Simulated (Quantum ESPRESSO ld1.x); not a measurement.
Results of a calculation; reference values are marked as such.
All-electron atom: Po LXXXI in [He] 2s1.5 3s0.5 (fractional occupations, a model configuration). Code: ld1.x of Quantum ESPRESSO 7.5. Model: Dirac Kohn-Sham, BLYP, spin-unpolarised, spherical densities, point nucleus.

Radial electron density D(r) = 4 pi r^2 rho(r):

```
   r/bohr * D(r) (the largest magnitude, 109, reaches the edge; | marks zero)
 0.001921 |               *
 0.002132 |                  *
 0.002365 |                    *
 0.002625 |                       *
 0.002936 |                          *
 0.003257 |                             *
 0.003614 |                                *
 0.004011 |                                    *
 0.004486 |                                       *
 0.004978 |                                          *
 0.005523 |                                              *
 0.006128 |                                                *
   0.0068 |                                                   *
 0.007606 |                                                     *
  0.00844 |                                                      *
 0.009365 |                                                      *
  0.01039 |                                                     *
  0.01162 |                                                   *
   0.0129 |                                                *
  0.01431 |                                            *
  0.01588 |                                       *
  0.01776 |                                  *
  0.01971 |                             *
  0.02187 |                        *
  0.02426 |                   *
  0.02714 |                *
  0.03011 |              *
  0.03341 |             *
  0.03707 |            *
  0.04147 |             *
  0.04601 |             *
  0.05106 |             *
  0.05665 |             *
  0.06286 |           *
  0.07031 |         *
  0.07802 |       *
  0.08657 |     *
  0.09606 |    *
   0.1074 |   *
   0.1192 |  *
   0.1323 |  *
   0.1468 | *
   0.1642 | *
   0.1822 | *
   0.2021 |*
   0.2243 |*
   0.2509 *
   0.2784 *
   0.3089 *
   0.3427 *
   0.3833 *
   0.4254 *
    0.472 *
```

D(r) has 2 maxima, at r = 0.00907, 0.0491 bohr, and minima at 0.0362 bohr, inside which lie 2.15 electrons.

Time and hardware: the run behind this took 0.65 s (wall time) on one thread (processor not recorded).
